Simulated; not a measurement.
`CC[BH][GeH3]` → `B[CH2][GeH2][CH3]`  (isomerisation)

Calculated with an electronic-structure code (gas phase, PBE0-D4/def2-TZVP geometries, no zero-point term in ΔE). CBS: MP2 limit from def2 TZ/QZ plus the TZ coupled-cluster correction, frozen cores. Functionals use def2-TZVPP. For Ge outer-core shells are correlated without core-valence functions, which leaves a few kJ/mol of doubt a bond. Scalar relativity is left out up to krypton. Each species was taken in one conformer, which may not be the lowest.

CCSD(T)/CBS gives -12.5 kcal/mol.

Question: Another level gave -10.6 kcal/mol. Which?
A. SCS-MP2/def2-TZVPP
B. CCSD/def2-TZVPP
C. PBE-D4/def2-TZVPP
D. MP2/def2-TZVPP

Answer: C. PBE-D4 -10.6, SCS-MP2/def2-TZVPP -14.2, CCSD/def2-TZVPP -12.5, MP2/def2-TZVPP -15.4 kcal/mol.

Largest T1 diagnostic among the species: 0.011.

In def2-TZVPP, CCSD(T) changes the Hartree–Fock value by −2.6 kcal/mol (the triples alone add −0.6 kcal/mol) and MP2 changes it by −4.9 kcal/mol.

CCSD(T)/CBS has its own doubt, a few kJ/mol and more with outer-core shells, so smaller differences from it don't rank the levels.

Wall-clock times of runs on species here (13 atoms): PBE-D4/def2-TZVPP single point (2 runs), 2.5 to 3.4 s each; CCSD(T)/def2-TZVPP single point (2 runs), 3.1 to 4.3 min each. They ran on 4 threads of Arm Neoverse V1 or Arm Neoverse V2. The hosts were shared, and the program was a development build.
